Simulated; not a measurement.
Reactions of `F[SiH2][SiH2]F`.

Program: an electronic-structure code. Geometries: PBE0-D4/def2-TZVP. ΔE: electronic, gas phase. CCSD(T)/CBS is the MP2 limit (def2-TZVPP, def2-QZVPP) plus CCSD(T) − MP2 in def2-TZVPP, frozen cores. Small cases extrapolate CCSD(T) itself. Open shells (•) are unrestricted, without spin–orbit coupling. Spin–orbit coupling would lower the free atoms: a little for F, Si. Bonds to Ge are less sure, by a few kJ/mol each and by 10 to 20 or more in all where they break to atoms, as the def2 sets lack core-valence functions. Scalar relativity is left out up to krypton. One conformer a species, not always the lowest.

Problem. Order these by ΔE at CCSD(T)/CBS, lowest first. (An estimate is asked.)
A. `F[SiH2][SiH2]F` + `O[Si](O)(O)O` → `O[Si](O)(O)O[SiH2]F` + `F[SiH3]`
B. `F[SiH2][SiH2]F` + `COBF` → `COB(F)[SiH2]F` + `F[SiH3]`
C. `F[SiH2][SiH2]F` + NH₃ → `N[SiH2][SiH2]F` + H–F
D. `F[SiH2][SiH2]F` + `[SiH3][GeH3]` → `F[SiH2][GeH2][SiH3]` + `F[SiH3]`
E. `F[SiH2][SiH2]F` → `F[SiH2]F` + `[SiH2]`
F. `F[SiH2][SiH2]F` → 2 F• + 4 H• + 2 Si•
G. `F[SiH2][SiH2]F` + H₂S → `F[SiH2][SiH2]S` + H–F
H. `F[SiH2][SiH2]F` → 2 `F[SiH2]`•

Solution. A (-35.6 kcal/mol), D (-8.2 kcal/mol), B (+2.6 kcal/mol), G (+14.0 kcal/mol), C (+18.6 kcal/mol), E (+46.3 kcal/mol), H (+80.4 kcal/mol), F (+647.9 kcal/mol).

Largest T1 diagnostic: 0.014, for `F[SiH2]`•.

Extrapolated directly: `F[SiH2][SiH2]F` → `F[SiH2]F` + `[SiH2]`; `F[SiH2][SiH2]F` → 2 F• + 4 H• + 2 Si•; `F[SiH2][SiH2]F` → 2 `F[SiH2]`•.

Wall times of runs on species here (2 to 12 atoms): PBE0-D4/def2-TZVPP single point (16 runs), 0.15 to 20 s each on 2 to 4 threads, plus one NVIDIA H100 GPU for one of the runs; MP2/def2-QZVPP single point (7 runs), 5.5 to 39 s each on 2 to 4 threads, plus one NVIDIA H100 GPU for one of the runs. They ran on various AMD EPYC, Arm Neoverse and Intel Xeon processors (where recorded). Some hosts and some GPUs were shared with other jobs. The program was a development build.
